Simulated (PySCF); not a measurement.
# MP2, SCS-MP2 and SOS-MP2 from spin components

System: mesitylene (C$_{9}$H$_{12}$), singlet, at a GFN2-xTB geometry. Level: MP2/6-31G (PySCF). Sums are taken with unrounded values, so a last digit can differ.

PySCF was given this input:
```python
from pyscf import gto, scf, mp

mol = gto.M(
    atom='''
C    -2.439771   -1.555189   -0.098722
C    -1.177081   -0.748580   -0.034602
C    -1.220282    0.637063   -0.092220
C    -0.057334    1.393426   -0.055782
C    -0.121339    2.891327   -0.092035
C     1.163357    0.740886    0.041100
C     1.234089   -0.643767    0.100287
C     2.561394   -1.337193    0.181112
C     0.056652   -1.376848    0.060699
H    -2.335947   -2.483557    0.458506
H    -3.280285   -0.993932    0.303091
H    -2.667527   -1.808292   -1.134967
H    -2.176590    1.136532   -0.165310
H    -0.214666    3.284481    0.921099
H    -0.982495    3.229456   -0.664086
H     0.781409    3.308154   -0.532772
H     2.075194    1.321311    0.072557
H     3.297086   -0.711069    0.680820
H     2.475296   -2.278927    0.718532
H     2.929432   -1.554536   -0.822404
H     0.100980   -2.456366    0.105905
''',
    basis='6-31g',
    charge=0,
    spin=0,
    verbose=4,
)

mf = scf.RHF(mol)
mf.kernel()

pt = mp.MP2(mf, frozen=9)
pt.kernel()
print('E(MP2) = %.10f' % pt.e_tot)
mf.analyze()
```

It gave an SCF energy of -347.687506 Eh, a same-spin correlation energy of -0.192844 Eh and an opposite-spin one of -0.600915 Eh.

### Question
Work out the MP2, SCS-MP2 (6/5 and 1/3) and SOS-MP2 (1.3 and 0) correlation and total energies.

### Answer
MP2: -0.600915 + (-0.192844) = -0.793759 Eh, total -348.481265 Eh, as the program printed. SCS-MP2: 1.2 × (-0.600915) + (-0.192844)/3 = -0.785379 Eh, total -348.472885 Eh. SOS-MP2: 1.3 × (-0.600915) = -0.781189 Eh, total -348.468696 Eh. Opposite spins carry 76 % of the MP2 correlation; same-spin pairs are already kept apart by exchange.
